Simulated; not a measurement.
`BN(B)C` + `N=CO` → `BN=CO` + `BNC` at 298.15 K and 1 bar (ligand exchange at a B–N bond).

Gas-phase electronic energies from the program, PBE0-D4/def2-TZVP geometries. CBS: MP2 limit from def2 TZ/QZ plus the TZ coupled-cluster correction, frozen cores. This one scheme is used for every species. One conformer a species, not always the lowest.

| species | CCSD(T)/CBS energy (Eh) | H − E (kJ/mol) | S (J/(mol·K)) |
| --- | --- | --- | --- |
| `BN(B)C` | -146.59307 | 248.1 | 306.3 |
| `N=CO` | -169.71775 | 133.0 | 250.2 |
| `BN=CO` | -195.12883 | 166.1 | 287.1 |
| `BNC` | -121.18426 | 215.2 | 268.0 |

H − E and S are ideal-gas, rigid-rotor, harmonic terms from PBE0-D4/def2-TZVP, for one conformer and one mirror image of each species. 1 Eh = 2625.50 kJ/mol, R = 8.31446 J/(mol·K).

Question: By hand: ΔE, ΔH, ΔS and ΔG.

Answer: ΔE = (-195.12883) + (-121.18426) − (-146.59307) − (-169.71775) = -0.00227 Eh = -6.0 kJ/mol. Δ(H − E) = 166.1 + 215.2 − 248.1 − 133.0 = 0.2, so ΔH = -5.8 kJ/mol. ΔS = 287.1 + 268.0 − 306.3 − 250.2 = -1.4 J/(mol·K). ΔG = -5.8 − 298.15 × (-1.4)/1000 = -5.4 kJ/mol.

Question: By hand: the equilibrium constant, and the temperature at which ΔG would vanish if ΔH and ΔS stayed fixed.

Answer: log₁₀ K = −ΔG/(RT ln 10) = 0.9. ΔG = 0 at ΔH/ΔS = 4143 K, far beyond where these terms or the molecules hold.

The number of gas molecules stays the same, so ΔS is small and ΔH decides. The sign of ΔG lies within the doubt. A doubt of 5 kJ/mol in ΔE shifts log₁₀ K by 0.9 here. Other conformers and mirror images would add mixing entropy, several J/(mol·K) or more a flexible species. Modes under 60 cm⁻¹, often nearly free rotors, make the harmonic entropy too high. These are equilibria of isolated gas molecules and say nothing of rates. Largest T1 diagnostic: 0.015 (customary marks: 0.02 for closed shells, 0.045 for open ones).

Wall times of runs on species here (6 to 11 atoms): PBE0-D4/def2-TZVP relaxation (4 runs), 4.7 to 39 s each; PBE0-D4/def2-TZVP vibrational analysis (4 runs), 23 s to 2 min each. They ran on 2 to 4 threads of various AMD EPYC and Arm Neoverse processors. The hosts were shared, so the times are rough. The program was a development build.
